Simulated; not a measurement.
`C#C[SiH2][GeH3]`. Charge 0, multiplicity 1. Geometry: relaxed with PBE0-D4/def2-TZVP.

```xyz
10

C    -1.530   -1.672   -1.530
C    -0.836   -1.299   -0.615
Si    0.215   -0.673    0.735
Ge    0.751    1.605    0.302
H    -2.143   -2.008   -2.335
H    -0.521   -0.799    2.019
H     1.451   -1.494    0.806
H     1.502    1.728   -1.033
H    -0.532    2.447    0.227
H     1.643    2.166    1.422
```

Question: What is the dipole moment at r2SCAN/def2-TZVPP? (An estimate is asked.)

Answer: Computed: 0.45 D, with components (-0.26, -0.12, -0.35) D in this frame, pointing from negative to positive charge.

Question: And with PBE, B3LYP, ωB97M-V? (An estimate is asked.)

Answer: the program gave: PBE 0.39 D, B3LYP 0.42 D, ωB97M-V 0.47 D.

Question: Give the Mulliken charges with r2SCAN, PBE, ωB97M-V in def2-TZVPP. (An estimate is asked.)

Answer: Computed: 
```csv
atom,r2SCAN,PBE,ωB97M-V
C1,-0.12,-0.04,-0.05
C2,-0.31,-0.30,-0.36
Si3,0.31,0.19,0.22
Ge4,0.05,0.04,-0.07
H5,0.22,0.20,0.23
H6,-0.06,-0.04,-0.01
H7,-0.06,-0.04,-0.01
H8,-0.01,0.00,0.02
H9,-0.01,0.00,0.02
H10,-0.01,-0.01,0.02
```

B3LYP here is the variant with VWN-RPA as its local correlation; programs differ in this.

Wall times of runs on this molecule (10 atoms): PBE0-D4/def2-TZVPP single point, 4.7 s; B97M-V/def2-TZVPP single point, 7.5 s; wB97M-V/def2-TZVPP single point, 18 s; PBE0-D4/def2-TZVP relaxation, 28 s; PBE0-D4/def2-TZVP vibrational analysis, 2 min. They ran on 4 threads of Arm Neoverse N1 (where recorded). Some hosts were shared, so the times are rough. The program was a development build.
